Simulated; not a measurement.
Reaction (redistribution): `CO[SiH2]BO` + `CB(F)[SiH2]F` → `OB[SiH2][SiH2]F` + `COB(C)F`

Computed with an electronic-structure code on PBE0-D4/def2-TZVP structures; ΔE is electronic, products minus reactants. CCSD(T)/CBS adds triple-zeta CCSD(T) − MP2 to the extrapolated MP2 energy (def2 sets, frozen cores). Each species was taken in one conformer, which may not be the lowest.

```json
{"species": "`CO[SiH2]BO`", "MP2/def2-QZVPP energy (Eh)": "-506.41575"}
{"species": "`CB(F)[SiH2]F`", "MP2/def2-QZVPP energy (Eh)": "-554.50495"}
{"species": "`OB[SiH2][SiH2]F`", "MP2/def2-QZVPP energy (Eh)": "-781.48209"}
{"species": "`COB(C)F`", "MP2/def2-QZVPP energy (Eh)": "-279.47032"}
```

Question: Work out ΔE.

Answer: ΔE = (-781.48209) + (-279.47032) − (-506.41575) − (-554.50495) = -0.03171 Eh = -83.3 kJ/mol. CCSD(T)/CBS gives -86.1 kJ/mol.

Largest T1 diagnostic among the species: 0.014.

In def2-TZVPP, CCSD(T) changes the Hartree–Fock value by −12.0 kJ/mol (the triples alone add −2.3 kJ/mol) and MP2 changes it by −8.7 kJ/mol.

Wall-clock times of runs on species here (10 to 12 atoms): PBE0-D4/def2-TZVPP single point (4 runs), 1.8 to 3.1 s each; CCSD(T)/def2-TZVPP single point (4 runs), 70 s to 3.2 min each. They ran on 4 threads of various Arm Neoverse and Intel Xeon processors. The hosts were shared, so the times are rough. The program was a development build.
